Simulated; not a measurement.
Polarisability of the bohrium ion Bh+, [Rn] 5f14 6d4 7s2, at imaginary frequency. Calculated with a radial shooting solver on a logarithmic mesh with Libxc functionals: scalar-relativistic Kohn-Sham, LB94 model potential, spin-polarised, spherical densities, finite nucleus; open shells are filled with parallel spins first (spin-orbit coupling, left out, can overturn this in heavy ions); Fermi nuclear charge, rms radius 5.97 fm (estimated from 0.836 A^(1/3) + 0.57 fm). Response by self-consistent Sternheimer equations with the Hartree and adiabatic LDA kernel, the relativistic mass of each level held fixed and spin-orbit coupling left out.

w (hartree)  alpha1(iw) (bohr^3)
0.00266                    28.06
0.0143                     28.03
0.0360                     27.84
0.0697                     27.26
0.118                      25.92
0.186                      23.44
0.280                      19.77
0.413                      15.41
0.605                      11.14
0.892                      7.529
1.35                       4.754
2.12                       2.759
3.59                       1.406
6.94                      0.5604
17.5                      0.1286

Static values: alpha1 = 28.06 bohr^3 (4.159 angstrom^3; uncoupled 54.08). C6 = 294.5, triple-dipole C9 = 5674 atomic units. One-pole (London) frequency 4 C6 / (3 alpha1^2) = 0.499 hartree, against 0.699 for minus the highest occupied eigenvalue.

Run time: the calculation behind this needed 5 s of wall time on one thread (processor not recorded).
